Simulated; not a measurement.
Reactions of `BO[SiH](C)F`.

Gas-phase electronic energies from the program, PBE0-D4/def2-TZVP geometries. CCSD(T)/CBS is the MP2 limit (def2-TZVPP, def2-QZVPP) plus CCSD(T) − MP2 in def2-TZVPP, frozen cores. This one scheme is used for every species. DFT in def2-TZVPP. Open shells (•) are unrestricted, without spin–orbit coupling. For Se outer-core shells are correlated without core-valence functions, which leaves a few kJ/mol of doubt a bond. Scalar relativity is left out up to krypton. One conformer a species, not always the lowest.

```
                                                   reaction  CCSD(T)/CBS(def2) (kJ/mol)
    `BO[SiH](C)F` + `O[SiH2]O` → `C[SiH](F)O[SiH2]O` + `BO`                         -26
              `BO[SiH](C)F` + `C=C` → `BO[SiH](F)C=C` + CH₄                          -4
  `BO[SiH](C)F` + `NPB[SiH3]` → `C[SiH](F)PN` + `BOB[SiH3]`                           ?
`BO[SiH](C)F` + `S[SiH](S)S` → `BO[Si](C)(F)S` + `S[SiH2]S`                           ?
  `BO[SiH](C)F` + `CB[SiH2]C` → `BO[SiH2]C` + `CB[SiH](C)F`                          23
   `BO[SiH](C)F` + `BN[SiH2]O` → `BN[SiH2]OC` + `BO[SiH2]F`                         117
             `BO[SiH](C)F` + H₂Se → `C[SiH](F)[SeH]` + `BO`                           ?
  `BO[SiH](C)F` + `C=C[Se]CC` → `B[Se]C=C` + `CCO[SiH](C)F`                          85
                 `BO[SiH](C)F` → `[BH2]`• + `C[SiH]([O])F`•                         665
                  `BO[SiH](C)F` + H₂O → `BO[SiH](O)F` + CH₄                        -110
```

Q: Fill in the missing values. (Estimate.)

A: The calculation gave: `BO[SiH](C)F` + `NPB[SiH3]` → `C[SiH](F)PN` + `BOB[SiH3]`: +40.3 kJ/mol; `BO[SiH](C)F` + `S[SiH](S)S` → `BO[Si](C)(F)S` + `S[SiH2]S`: +2.9 kJ/mol; `BO[SiH](C)F` + H₂Se → `C[SiH](F)[SeH]` + `BO`: +38.2 kJ/mol.

Largest T1 diagnostic: 0.017, for `NPB[SiH3]`.

Wall times of runs on species here (3 to 15 atoms): PBE0-D4/def2-TZVPP single point (28 runs), 0.2 to 12 s each on 2 to 4 threads, plus one NVIDIA H100 GPU for 4 of the runs; PBE0-D4/def2-TZVP vibrational analysis (17 runs), 0.8 s to 3.4 min each on 2 to 4 threads. They ran on various AMD EPYC, Arm Neoverse and Intel Xeon processors (where recorded). Some hosts and some GPUs were shared, and the program was a development build.
